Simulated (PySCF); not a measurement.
## Finite-field polarisability of As²⁺ (arsenic, charge +2)

[Ar] 3d10 4s2 4p1, 2P determinant. Computed with PySCF 2.14 in x2c-TZVPPall with one added diffuse shell each of s, p, d type (7s6p5d1f, 57 functions), with scalar relativity by spin-free X2C-1e. Frozen: [Ar] 3d10. Energy changes in a uniform field (μhartree):

| axis | F (au) | HF | MP2 | CCSD | CCSD(T) |
| --- | --- | --- | --- | --- | --- |
| x | 0.0043 | -100.633 | -98.623 | -97.765 | -97.697 |
| x | 0.0086 | -402.549 | -394.512 | -391.075 | -390.806 |
| y | 0.0043 | -99.667 | -98.042 | -97.225 | -97.196 |
| y | 0.0086 | -398.783 | -392.284 | -389.012 | -388.895 |

By symmetry the remaining axis equals x.

**Question.** Derive α along x at CCSD(T) from the two fields.

**Answer.** With ΔE = −αF²/2 − γF⁴/24, α = −(16 ΔE(F) − ΔE(2F))/(6F²) = 10.57 bohr³.

**Question.** And the mean polarisability at each level?

**Answer.** The components xx, yy, zz at CCSD(T) are 10.57, 10.51, 10.57, the third axis being equal by symmetry to one of the two computed. Means: HF 10.85, MP2 10.65, CCSD 10.55, CCSD(T) 10.55 bohr³.
